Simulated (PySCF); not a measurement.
Spectrum to structure. Level of theory: TDDFT CAM-B3LYP/def2-SVPD, vertical, gas phase, core orbitals frozen in the response, def2 core potentials past Kr (PySCF 2.14.0, density-fitted response routines). Geometries: PBE0-D3(BJ)/def2-SVP, one conformer each. Atoms past krypton carry core potentials; spin–orbit coupling is left out. The highest level found (8.01 eV, f 0.055 so far) is left out, since the window may have cut off a degenerate partner.

```
state  E (eV)       f
   S1    6.98  0.0085
   S2    7.03  0.0046
   S3    7.21   0.073
   S4    7.23   0.012
   S5    7.36  0.0095
   S6    7.42   0.018
   S7    7.45   0.039
   S8    7.81   0.119
   S9    7.82   0.175
```

Orbital energies (eV): HOMO-3 -10.66, HOMO-2 -10.34, HOMO-1 -9.27, HOMO -9.19, LUMO 0.58, LUMO+1 1.02, LUMO+2 1.08.

Question: Which candidate is it?
A. SnHMe2(NCO), `[H][Sn]([CH3])([CH3])[N]=C=O`
B. 2H-pyran-2-one, `O=c1cccco1`
C. 1-ethylpyrrolidine, `CCN1CCCC1`

Answer: A. Its S1, at 6.98 eV, is the highest among the candidates; the nearest of the others has S1 at 6.13 eV. S1 is HOMO→LUMO+1 (66%), HOMO→LUMO+3 (18%). Löwdin shares by element: HOMO nitrogen 34%, oxygen 24%, carbon 22% or more (atoms not listed hold the other 21%); LUMO tin 42%, carbon 22% or more, hydrogen 7% or more (atoms not listed hold the other 29%). At the same level the other candidates give, for their lowest levels:
- `CCN1CCCC1`: 6.13 eV (f 0.019); 6.77 eV (f 0.016); 6.83 eV (f 0.041); 7.07 eV (f 0.120); 7.54 eV (f 0.007); T1 5.89 eV; HOMO -7.49, LUMO 1.45 eV
- `O=c1cccco1`: 4.61 eV (f 0.138); 5.11 eV (f 0.000); 6.35 eV (f 0.127); 6.56 eV (f 0.001); 6.58 eV (f 0.003); T1 2.89 eV; HOMO -8.35, LUMO -0.83 eV

Orbitals of the list HOMO-3 to LUMO+2 that lie within 0.01 eV of each other are written together with a slash and their weights summed (≥ marks a lower bound); for degenerate orbitals outside that list single weights are arbitrary.
Triplets come from the Tamm–Dancoff approximation.

Timing: 3 timed runs behind this (TDDFT CAM-B3LYP/def2-SVPD; inputs of 11 to 20 atoms) needed 70 s to 2.7 min of wall time each, on one thread of Arm Neoverse V1 (where recorded). Some hosts were shared with other jobs.
